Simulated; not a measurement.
The numbers below are computed, except where a source is named.
Exchange energies: the exact (Fock) value of the Kohn-Sham orbitals and density-functional approximations, in hartree. Species: Si2+ [Ne] 3s2; Rn [Rn]; Cs [Xe] 6s1; Og [Rn] 5f14 6d10 7s2 7p6. Code: a radial shooting solver on a logarithmic mesh with Libxc functionals. Model: non-relativistic Kohn-Sham, exchange-only LDA, spin-polarised, spherical densities, point nucleus. Every spin shell is full or empty, so the densities are truly spherical. Functionals are evaluated on that one density, not self-consistently.

\begin{tabular}{lrrrr}
functional & Si2+ & Rn & Cs & Og \\ \hline
exact & -19.6784 & -387.178 & -183.890 & -645.552 \\
LDA & -18.045 & -372.80 & -175.29 & -624.79 \\
PBEsol & -18.980 & -380.29 & -179.85 & -635.45 \\
revPBE & -19.684 & -386.03 & -183.34 & -643.65 \\
RPBE & -19.717 & -386.15 & -183.43 & -643.80 \\
OPTX & -19.687 & -394.66 & -186.30 & -660.35 \\
WC & -19.365 & -384.72 & -182.37 & -641.96 \\
B86b & -19.721 & -387.02 & -183.86 & -645.14 \\
G96 & -19.709 & -388.86 & -184.54 & -648.45 \\
EV93 & -19.999 & -384.94 & -183.20 & -641.46 \\
APBE & -19.828 & -387.94 & -184.42 & -646.45 \\
MS2 & -19.725 & -384.46 & -182.75 & -640.95 \\
Tao-Mo & -19.685 & -383.83 & -182.36 & -640.11 \\
TASK & -19.081 & -380.25 & -179.83 & -635.21 \\
\end{tabular}

Cost: 4 timed runs behind this took 0.16 to 0.51 s of wall time each, on one thread (processor not recorded).
